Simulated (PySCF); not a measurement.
Field gradients from PBE0/pcSseg-1 densities (PySCF, non-relativistic) at GFN2-xTB geometries, isolated species, one conformer each; χzz is the principal value of largest magnitude, with Q(14N) = 0.02044 b, Q(35Cl) = −0.0817 b. GFN2-xTB bond lengths can be off by several hundredths of an ångström, more for odd bonds, and the gradients follow them. The small basis limits the accuracy of the gradients.

Question: Rank these 14N sites by the size of the quadrupole coupling, smallest first.
A. The silicon-bound nitrogen of `C#C[SiH2]S[Si](C)(C)NC`
B. N8 (cyano nitrogen) in `[H]/[N:4]=[CH:3]\[C:2](=[CH2:1])[O:5][Si@H:6]([C:7]#[N:8])[O:9][CH3:10]`
C. N7 (silicon-bound nitrogen) in `[CH2:1]=[CH:2][CH2:3][NH:4][Si@H:5]([NH2:6])[NH:7][CH3:8]`
D. The nitrile nitrogen of `CC(C)S[C@@H]1C[Si@@H]1CC#N`

Answer: D (4.514 MHz), A (4.744 MHz), C (5.036 MHz), B (5.680 MHz).

Q: These 35Cl couplings (χzz in MHz, η) are listed in rising order: (-78.01, 0.03); (-72.21, 0.03); (-42.02, 0.03). Assign them to: the alkyl chlorine of `FC/C=C\[SiH2][C@H]([SiH3])CCl`; the silicon-bound chlorine of `C=C(C#N)C[SiH2][SiH2][SiH2]Cl`; the alkyl chlorine of `C=C1C[Si@@H](CCl)[C@H]1F`.

A: -78.01 MHz, η 0.03: the alkyl chlorine of `C=C1C[Si@@H](CCl)[C@H]1F`; -72.21 MHz, η 0.03: the alkyl chlorine of `FC/C=C\[SiH2][C@H]([SiH3])CCl`; -42.02 MHz, η 0.03: the silicon-bound chlorine of `C=C(C#N)C[SiH2][SiH2][SiH2]Cl`.

All sites together:

```
nucleus                                                                                            site  Vzz (au)     η  χzz (MHz)
    14N        N7 (silicon-bound nitrogen) in [CH2:1]=[CH:2][CH2:3][NH:4][Si@H:5]([NH2:6])[NH:7][CH3:8]    -1.049  0.43     -5.036
    14N                                            the silicon-bound nitrogen of C#C[SiH2]S[Si](C)(C)NC    -0.988  0.39     -4.744
    14N  N8 (cyano nitrogen) in [H]/[N:4]=[CH:3]\[C:2](=[CH2:1])[O:5][Si@H:6]([C:7]#[N:8])[O:9][CH3:10]    -1.183  0.01     -5.680
    14N                                              the nitrile nitrogen of CC(C)S[C@@H]1C[Si@@H]1CC#N    -0.940  0.09     -4.514
   35Cl                                             the alkyl chlorine of FC/C=C\[SiH2][C@H]([SiH3])CCl     3.761  0.03     -72.21
   35Cl                                     the silicon-bound chlorine of C=C(C#N)C[SiH2][SiH2][SiH2]Cl     2.189  0.03     -42.02
   35Cl                                                  the alkyl chlorine of C=C1C[Si@@H](CCl)[C@H]1F     4.064  0.03     -78.01
```

Run times: 7 timed runs behind this (PBE0/pcSseg-1 NMR shielding; inputs of 16 to 23 atoms) took 48 s to 2.2 min of wall time each (median 1.7 min), on one thread of various Arm Neoverse and Intel Xeon processors. The hosts were shared with other jobs.
